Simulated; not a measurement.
C₆H₁₆NSi, charge +1, singlet, at a GFN2-xTB geometry (a state made from the parent by changing its charge); CCSD(T)/STO-3G.

Here is a job for the program.
Input:
```yaml
crystal:
  periodic: [false, false, false]
  atoms:
    - {symbol: C, position_ang: [1.85016036, 0.15275445, -1.53830907]}
    - {symbol: C, position_ang: [1.18570532, -0.66137426, -0.43372708]}
    - {symbol: C, position_ang: [2.17912250, -1.01257269, 0.66435086]}
    - {symbol: N, position_ang: [0.00239877, 0.07577336, 0.07168549]}
    - {symbol: Si, position_ang: [0.07996878, 1.20466011, 1.30283793]}
    - {symbol: C, position_ang: [-1.25109522, -0.29151950, -0.62876994]}
    - {symbol: C, position_ang: [-1.90047098, -1.46938359, 0.08974404]}
    - {symbol: C, position_ang: [-2.22240120, 0.87240290, -0.75807994]}
    - {symbol: H, position_ang: [1.14475133, 0.39315141, -2.32937202]}
    - {symbol: H, position_ang: [2.66688671, -0.41529485, -1.97393857]}
    - {symbol: H, position_ang: [2.25047107, 1.08112412, -1.13669582]}
    - {symbol: H, position_ang: [0.80402941, -1.59490161, -0.85620360]}
    - {symbol: H, position_ang: [1.67101491, -1.43339755, 1.52932948]}
    - {symbol: H, position_ang: [2.87244641, -1.76064114, 0.28815019]}
    - {symbol: H, position_ang: [2.76665916, -0.14945785, 0.96814951]}
    - {symbol: H, position_ang: [-1.10762842, 1.94874958, 1.66226122]}
    - {symbol: H, position_ang: [1.33828527, 1.41594549, 1.98548576]}
    - {symbol: H, position_ang: [-0.95651973, -0.60103741, -1.63566481]}
    - {symbol: H, position_ang: [-1.21569363, -2.30920528, 0.17205928]}
    - {symbol: H, position_ang: [-2.21202995, -1.17696478, 1.09009438]}
    - {symbol: H, position_ang: [-2.77587919, -1.79950592, -0.46169301]}
    - {symbol: H, position_ang: [-2.72451172, 1.08418402, 0.18309408]}
    - {symbol: H, position_ang: [-2.98948585, 0.61312260, -1.48352182]}
    - {symbol: H, position_ang: [-1.71527500, 1.76663014, -1.11431718]}
basis:
  gaussian:
    orbitals: STO-3G
total_charge: 1
magnetization: {spin_polarized: false}
correlation: {method: ccsd_t}
```

Q: Predict the main parts of the log of this run.

A: 
```
Functional definition: HF
826 factors; integrals over basis functions are off by at most 4.6e-5 eV
mean field evaluation 1: about -15588.4767 eV, gradient 2.4e1 eV
mean field evaluation 2: about -15589.0147 eV, gradient 2.4e1 eV
mean field evaluation 4: about -15591.2729 eV, gradient 2.8e0 eV
mean field evaluation 8: about -15591.3047 eV, gradient 6.4e-2 eV
mean field evaluation 16: about -15590.7960 eV, gradient 4.3e-1 eV
mean field -15591.30477049 eV, -572.9698821497 hartree, gradient 2.4e-6 eV, S^2 0.000000; 0 other end points of the search recorded, 0 dependent functions left out
12 core orbitals not correlated
reference -15591.30477049 eV, -572.9698821497 hartree; 24, 24 occupied and 24, 24 virtual orbitals, 826 factors
second order -11.40708834 eV of doubles, -0.00000000 eV of singles
cycle   1  -13.47705889 eV  change    -2.1e0 eV  update   1.5e-1
cycle   2  -14.47183779 eV  change   -9.9e-1 eV  update   5.6e-2
cycle   3  -14.81958315 eV  change   -3.5e-1 eV  update   3.3e-2
cycle   4  -14.81598134 eV  change    3.6e-3 eV  update   1.2e-2
cycle   5  -14.80749400 eV  change    8.5e-3 eV  update   2.8e-3
cycle   6  -14.80397603 eV  change    3.5e-3 eV  update   7.5e-4
cycle   7  -14.80285056 eV  change    1.1e-3 eV  update   2.4e-4
cycle   8  -14.80283074 eV  change    2.0e-5 eV  update   6.6e-5
cycle   9  -14.80284431 eV  change   -1.4e-5 eV  update   1.5e-5
perturbative correction -0.23446726 eV, -0.0086165128 hartree
Total energy: -15606.34208206 eV, -573.5224931571 hartree
```
